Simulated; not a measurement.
Reactions of BH₇Si₃ (`[SiH3][SiH]1B[SiH2]1`).

Program: an electronic-structure code. Geometries: PBE0-D4/def2-TZVP. ΔE: electronic, gas phase. CBS: MP2 limit from def2 TZ/QZ plus the TZ coupled-cluster correction, frozen cores. This one scheme is used for every species. Functionals use def2-TZVPP. Elements past krypton have def2 core potentials. For Ga, Te outer-core shells are correlated without core-valence functions, which leaves a few kJ/mol of doubt a bond. Scalar relativity is left out up to krypton. Each species was taken in one conformer, which may not be the lowest.

| reaction | r2SCAN-D4 (kcal/mol) | CCSD(T)/CBS(def2) (kcal/mol) |
| --- | --- | --- |
| `[SiH3][SiH]1B[SiH2]1` + `CC(F)F` → `FC(F)[SiH3]` + `C[SiH]1B[SiH2]1` | 10.1 | 9.8 |
| `[SiH3][SiH]1B[SiH2]1` + `C[Si](O)(F)F` → `O[Si](F)(F)[SiH3]` + `C[SiH]1B[SiH2]1` | 10.8 | 10.7 |
| `[SiH3][SiH]1B[SiH2]1` + `[BH2][GaH][SiH2]C` → `C[SiH2][SiH]1B[SiH2]1` + `[BH2][GaH][SiH3]` | -1.0 | -0.9 |
| `[SiH3][SiH]1B[SiH2]1` + `C=C[SiH2][SiH](O)O` → `O[Si@H]1B[Si@@H]1[SiH3]` + `C=C[SiH2][SiH2]O` | 2.7 | 3.5 |
| `[SiH3][SiH]1B[SiH2]1` + `C[Te]B(O)O` → `C[SiH]1B[SiH2]1` + `OB(O)[Te][SiH3]` | -19.0 | -18.0 |

Largest T1 diagnostic: 0.016, for `[SiH3][SiH]1B[SiH2]1`.

Wall times of runs on species here: PBE0-D4/def2-TZVP vibrational analysis (11 runs), 34 s to 3.6 min each. They ran on 2 to 4 threads of various AMD EPYC, Arm Neoverse and Intel Xeon processors (where recorded), plus one NVIDIA H100 GPU for one of the runs. Some shared hosts and GPUs; development build.
